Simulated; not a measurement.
Basis-set extrapolation for `B/C=C/B` (PBE0-D4/def2-TZVP geometry, frozen core, the Gaussian-basis code of the program). Multiplicity 1, RHF reference.

```tsv
	def2-TZVPP	def2-QZVPP
HF	-128.587844	-128.593899
MP2 correlation	-0.516907	-0.549683
CCSD(T) correlation	-0.585944	not run
```

Energies in hartree. Use E(X) = E(∞) + A·exp(−7.88·√X) for Hartree–Fock and E(X) = E(∞) + B·X^(−2.97) for correlation, with X = 3 and 4, and add CCSD(T) minus MP2 of the smaller set to the MP2 limit.

Q: What is the CCSD(T) energy at the basis-set limit?

A: HF limit: -128.593899 + (-0.006055) × 0.13774 = -128.59473. MP2 limit: -0.549683 + (-0.032776) × 0.74074 = -0.57396. Higher-order term: -0.585944 − (-0.516907) = -0.06904. Total: -129.23773 hartree, 40.1 kcal/mol below CCSD(T)/def2-TZVPP.

Wall times of runs on this molecule (10 atoms): PBE0-D4/def2-TZVPP single point, 2.6 s; PBE0-D4/def2-TZVP vibrational analysis, 2 min. They ran on 2 threads of Arm Neoverse V1. The hosts were shared, so the times are rough. The program was a development build.
